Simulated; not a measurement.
The dysprosium ion Dy3+, configuration [Kr] 4d10 4f9 5p6 6p2 (not the ground configuration).

Calculated with a radial shooting solver on a logarithmic mesh with Libxc functionals: non-relativistic Kohn-Sham, MS2 meta-GGA, spin-polarised, spherical densities, point nucleus; open shells are filled with parallel spins first (spin-orbit coupling, left out, can overturn this in heavy ions); meta-GGA in the generalised Kohn-Sham scheme; relativity is left out, which matters for an element this heavy.

Energy parts (eV):
| part | energy |
|---|---|
| total | -316692.09 |
| kinetic | 316601.87 |
| electron-nucleus | -749605.54 |
| Hartree | 123113.42 |
| exchange-correlation | -6801.83 |

Orbitals (lengths in bohr, moments of r in powers of bohr; <r^-3> diverges for s and p1/2):
orbital,occ.,eigenvalue (eV),<r^2>,<r^-3>
1s up,1,-50289.10,0.0007053,-
1s down,1,-50289.07,0.0007053,-
2s up,1,-8103.833,0.01117,-
2s down,1,-8103.719,0.01117,-
2p up,3,-7719.183,0.008308,9862
2p down,3,-7719.086,0.008308,9862
3s up,1,-1836.363,0.07172,-
3s down,1,-1834.378,0.07158,-
3p up,3,-1663.593,0.06710,2029
3p down,3,-1661.648,0.06695,2034
3d up,5,-1344.447,0.05338,349.2
3d down,5,-1342.731,0.05325,350.0
4s up,1,-398.1093,0.3589,-
4s down,1,-393.6410,0.3592,-
4p up,3,-329.3583,0.3780,447.6
4p down,3,-324.6722,0.3786,445.6
4d up,5,-207.1832,0.4274,65.54
4d down,5,-202.1356,0.4294,65.14
5s up,0,-84.8963,1.948,-
5s down,0,-82.5710,1.993,-
5p up,3,-65.1583,2.348,69.38
5p down,3,-63.2068,2.402,65.91
4f up,7,-56.5361,0.6948,10.62
4f down,2,-51.5206,0.7346,10.35
5d up,0,-35.2688,3.997,6.741
5d down,0,-33.8194,3.981,6.515
6p up,2,-22.6266,12.09,13.41
5f up,0,-13.2976,14.62,0.4160

The highest occupied level is 6p up at -22.627 eV. The configuration is held as typed, so some empty levels lie below it. Summed over all electrons, <r^2> = 53.19 bohr^2, which gives a Langevin (diamagnetic) susceptibility term of -42.1 x 10^-6 cm^3/mol. Virial ratio -V/T = 2.00028. The density falls to 0.001 e/bohr^3 at r = 4.67 bohr. The spin density at the nucleus is -4.388 e/bohr^3 (1s -0.075, 2s -0.410, 3s -5.867, 4s 1.965). The electron density at the nucleus is 2.048e+05 e/bohr^3.

The calculation behind this took 0.16 s of wall time on one thread (processor not recorded).
